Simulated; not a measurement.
The gradient vanishes at this geometry of CH5BO (H2B–CH–OH2, point group C1), reached from a distorted start meant as H2B–O–CH3.

```xyz
8

B      1.1473    -0.1337     0.0643
O     -1.3237     0.0585    -0.4121
C     -0.0250     0.6058     0.4085
H      1.0202    -1.0647    -0.7234
H      2.2302     0.1258     0.5162
H     -0.4084     1.4791     0.9259
H     -0.8135    -0.5653    -0.9903
H     -1.8270    -0.5054     0.2108
```
Charge 0, spin multiplicity 1.

### Question
Minimum or saddle, according to PBE/def2-TZVP, restricted?

### Answer
Minimum. Harmonic wavenumbers (cm⁻¹): 246, 338, 474, 491, 623, 740, 819, 847, 902, 1067, 1179, 1374, 1570, 2382, 2576, 3199, 3408, 3622. Another start of this set ends 3.93 eV lower at this level (CH3BO + H2, closest contact O···H 2.64 Å; C3v).
